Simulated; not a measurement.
The numbers below are computed, except where a source is named.
Np I, 93 electrons, occupied as [Rn] 5f3.5 6d1 7s2 7p0.5 (fractional occupations, a model configuration).

Level of theory: scalar-relativistic Kohn-Sham, PBE, spin-polarised, spherical densities, point nucleus; open shells are filled with parallel spins first (spin-orbit coupling, left out, can overturn this in heavy ions) (a radial shooting solver on a logarithmic mesh with Libxc functionals).

Energy parts (eV):
part                       energy
total                  -782798.88
kinetic                 926317.50
electron-nucleus      -1986424.14
Hartree                 290398.50
exchange-correlation    -13090.74

Orbitals (lengths in bohr, moments of r in powers of bohr; <r^-3> diverges for s and p1/2):
[
 {"orbital": "1s up", "occ.": "1", "eigenvalue (eV)": "-119233.4", "<r>": "0.01341", "<r^-3>": "-"},
 {"orbital": "1s down", "occ.": "1", "eigenvalue (eV)": "-119233.4", "<r>": "0.01341", "<r^-3>": "-"},
 {"orbital": "2s up", "occ.": "1", "eigenvalue (eV)": "-22389.33", "<r>": "0.05633", "<r^-3>": "-"},
 {"orbital": "2s down", "occ.": "1", "eigenvalue (eV)": "-22389.31", "<r>": "0.05633", "<r^-3>": "-"},
 {"orbital": "2p up", "occ.": "3", "eigenvalue (eV)": "-18515.06", "<r>": "0.05269", "<r^-3>": "49780"},
 {"orbital": "2p down", "occ.": "3", "eigenvalue (eV)": "-18515.04", "<r>": "0.05269", "<r^-3>": "49780"},
 {"orbital": "3s up", "occ.": "1", "eigenvalue (eV)": "-5676.763", "<r>": "0.1454", "<r^-3>": "-"},
 {"orbital": "3s down", "occ.": "1", "eigenvalue (eV)": "-5676.415", "<r>": "0.1454", "<r^-3>": "-"},
 {"orbital": "3p up", "occ.": "3", "eigenvalue (eV)": "-4604.884", "<r>": "0.1500", "<r^-3>": "12130"},
 {"orbital": "3p down", "occ.": "3", "eigenvalue (eV)": "-4604.520", "<r>": "0.1500", "<r^-3>": "12130"},
 {"orbital": "3d up", "occ.": "5", "eigenvalue (eV)": "-3694.394", "<r>": "0.1365", "<r^-3>": "1333"},
 {"orbital": "3d down", "occ.": "5", "eigenvalue (eV)": "-3694.106", "<r>": "0.1365", "<r^-3>": "1333"},
 {"orbital": "4s up", "occ.": "1", "eigenvalue (eV)": "-1459.666", "<r>": "0.3145", "<r^-3>": "-"},
 {"orbital": "4s down", "occ.": "1", "eigenvalue (eV)": "-1459.429", "<r>": "0.3145", "<r^-3>": "-"},
 {"orbital": "4p up", "occ.": "3", "eigenvalue (eV)": "-1109.891", "<r>": "0.3394", "<r^-3>": "3207"},
 {"orbital": "4p down", "occ.": "3", "eigenvalue (eV)": "-1109.694", "<r>": "0.3394", "<r^-3>": "3206"},
 {"orbital": "4d up", "occ.": "5", "eigenvalue (eV)": "-764.4829", "<r>": "0.3520", "<r^-3>": "322.0"},
 {"orbital": "4d down", "occ.": "5", "eigenvalue (eV)": "-764.2665", "<r>": "0.3520", "<r^-3>": "321.9"},
 {"orbital": "4f up", "occ.": "7", "eigenvalue (eV)": "-400.3891", "<r>": "0.3474", "<r^-3>": "72.27"},
 {"orbital": "4f down", "occ.": "7", "eigenvalue (eV)": "-400.0466", "<r>": "0.3473", "<r^-3>": "72.27"},
 {"orbital": "5s up", "occ.": "1", "eigenvalue (eV)": "-329.9333", "<r>": "0.6529", "<r^-3>": "-"},
 {"orbital": "5s down", "occ.": "1", "eigenvalue (eV)": "-328.7578", "<r>": "0.6519", "<r^-3>": "-"},
 {"orbital": "5p up", "occ.": "3", "eigenvalue (eV)": "-221.4322", "<r>": "0.7358", "<r^-3>": "766.1"},
 {"orbital": "5p down", "occ.": "3", "eigenvalue (eV)": "-219.8691", "<r>": "0.7343", "<r^-3>": "771.0"},
 {"orbital": "5d up", "occ.": "5", "eigenvalue (eV)": "-108.8053", "<r>": "0.8612", "<r^-3>": "63.01"},
 {"orbital": "5d down", "occ.": "5", "eigenvalue (eV)": "-106.8399", "<r>": "0.8591", "<r^-3>": "63.56"},
 {"orbital": "5f up", "occ.": "3.5", "eigenvalue (eV)": "-7.9263", "<r>": "1.351", "<r^-3>": "6.495"},
 {"orbital": "5f down", "occ.": "0", "eigenvalue (eV)": "-5.7634", "<r>": "1.375", "<r^-3>": "6.423"},
 {"orbital": "6s up", "occ.": "1", "eigenvalue (eV)": "-53.5332", "<r>": "1.426", "<r^-3>": "-"},
 {"orbital": "6s down", "occ.": "1", "eigenvalue (eV)": "-51.3224", "<r>": "1.431", "<r^-3>": "-"},
 {"orbital": "6p up", "occ.": "3", "eigenvalue (eV)": "-27.0144", "<r>": "1.753", "<r^-3>": "127.8"},
 {"orbital": "6p down", "occ.": "3", "eigenvalue (eV)": "-25.1355", "<r>": "1.768", "<r^-3>": "124.5"},
 {"orbital": "6d up", "occ.": "1", "eigenvalue (eV)": "-3.9844", "<r>": "2.919", "<r^-3>": "4.721"},
 {"orbital": "6d down", "occ.": "0", "eigenvalue (eV)": "-2.8376", "<r>": "3.082", "<r^-3>": "4.169"},
 {"orbital": "7s up", "occ.": "1", "eigenvalue (eV)": "-5.4781", "<r>": "3.787", "<r^-3>": "-"},
 {"orbital": "7s down", "occ.": "1", "eigenvalue (eV)": "-4.6438", "<r>": "3.904", "<r^-3>": "-"},
 {"orbital": "7p up", "occ.": "0.5", "eigenvalue (eV)": "-1.7996", "<r>": "5.536", "<r^-3>": "9.469"},
 {"orbital": "7p down", "occ.": "0", "eigenvalue (eV)": "-1.2595", "<r>": "5.807", "<r^-3>": "8.183"}
]

The highest occupied level is 7p up at -1.800 eV. The configuration is held as typed, so some empty levels lie below it. Summed over all electrons, <r^2> = 112.2 bohr^2, which gives a Langevin (diamagnetic) susceptibility term of -88.8 x 10^-6 cm^3/mol. Spin moment in Bohr magnetons: 5.

The calculation behind this needed 0.3 s of wall time on one thread (processor not recorded).
